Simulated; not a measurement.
ClH5InNSi, SMILES `N[SiH](Cl)[InH2]`. Charge 0, multiplicity 1. In: def2 effective core potential.

```xyz
9

N     0.5207    1.0914    1.2374
Si    0.2453   -0.4647    0.5848
Cl   -1.3942   -1.4745    1.4294
In   -0.3627   -0.3402   -1.9070
H     0.8932    1.1961    2.1689
H    -0.0919    1.8562    1.0031
H     1.4128   -1.2883    0.9864
H    -1.3198    0.9873   -2.4695
H     0.0966   -1.5633   -3.0334
```

Problem. List the harmonic frequencies (cm⁻¹, unscaled) at PBE0-D4/def2-TZVP. (Estimate.)

Solution. The program gave: 64, 104, 130, 216, 287, 310, 361, 442, 487, 502, 605, 688, 804, 873, 916, 1584, 1792, 1811, 2220, 3589, 3686.

Problem. Is this a minimum?

Solution. Yes, all 21 modes are real.

Problem. Give the ideal-gas thermochemistry at 298.15 K and 1 bar (rigid rotor, harmonic oscillator; point group C1, symmetry number 1).

Solution. Zero-point energy 128.4 kJ/mol; H(298) − E = 151.8 kJ/mol; entropy 379.8 J/(mol·K), of which translation 174.8, rotation 121.2, vibration 83.9; G(298) − E = 38.6 kJ/mol. Modes under 100 cm⁻¹ are hindered rotations or soft bends, so the harmonic entropy is rough.

Wall times of runs on this molecule (9 atoms): PBE0-D4/def2-TZVP relaxation, 2 min; PBE0-D4/def2-TZVP vibrational analysis, 2.3 min. They ran on 4 threads of Arm Neoverse V1. The hosts were shared, so the times are rough. The program was a development build.
